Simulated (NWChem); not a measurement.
# Al2H2F4; SMILES of its parts [F][AlH][F].[F][AlH][F]

```xyz
8

Al     0.0000     1.2783     0.0000
Al     0.0000    -1.2783     0.0000
H      0.0000     0.0000     1.1739
F      1.4439     2.0686     0.0000
F     -1.4439     2.0686     0.0000
H      0.0000     0.0000    -1.1739
F      1.4439    -2.0686     0.0000
F     -1.4439    -2.0686     0.0000
```
Atoms are numbered in this order, from 1.

Level: B3LYP/6-31G* (spherical d) (NWChem), optimised geometry, unscaled harmonic frequencies. 

**Question.** List the harmonic frequencies with IR intensities, and the thermochemistry.

**Answer.** 
| frequency (cm⁻¹) | IR intensity (km/mol) |
|---|---|
| 62 | 4.7 |
| 88 | 0.0 |
| 170 | 0.0 |
| 172 | 0.0 |
| 204 | 0.0 |
| 239 | 90.2 |
| 248 | 108.0 |
| 391 | 0.0 |
| 680 | 0.0 |
| 778 | 162.3 |
| 822 | 0.0 |
| 880 | 17.6 |
| 973 | 0.0 |
| 1010 | 388.2 |
| 1325 | 0.0 |
| 1381 | 406.9 |
| 1543 | 964.4 |
| 1580 | 0.0 |

```yaml
zero_point_energy: 17.9 kcal/mol
thermal correction to the enthalpy at 298.15 K (with zero-point energy): 23.5 kcal/mol
heat capacity Cv: 24.4 cal/(mol K)
entropy at 298.15 K and 1 atm (symmetry number 4): 87.5 cal/(mol K)
dipole_moment: 0.00 D
```

Rigid rotor and harmonic oscillator; modes under 100 cm⁻¹ make the entropy uncertain.
